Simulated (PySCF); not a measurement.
BrClGaHO, SMILES [OH][Ga]([Cl])[Br]. Heavy atoms are numbered as in [Ga:1]([Cl:2])([Br:3])[OH:4]. Hydrogens are named by the atom that carries them.

Geometry optimised at PBE0-D3(BJ)/def2-SVP. The structure was generated by enumeration; whether it is a known compound was not checked. Other conformers were not sampled.

These are CAM-B3LYP/def2-TZVP (PySCF) values and carry that method's errors.

Atomic charges (e), one atom of each kind:

| atom | Löwdin | IAO | meta-Löwdin |
|---|---|---|---|
| Ga1 | -0.43 | 0.89 | 0.84 |
| Cl2 | 0.20 | -0.30 | -0.28 |
| Br3 | 0.23 | -0.21 | -0.21 |
| O4 (OH) | -0.18 | -0.75 | -0.70 |
| H on O4 | 0.18 | 0.37 | 0.35 |
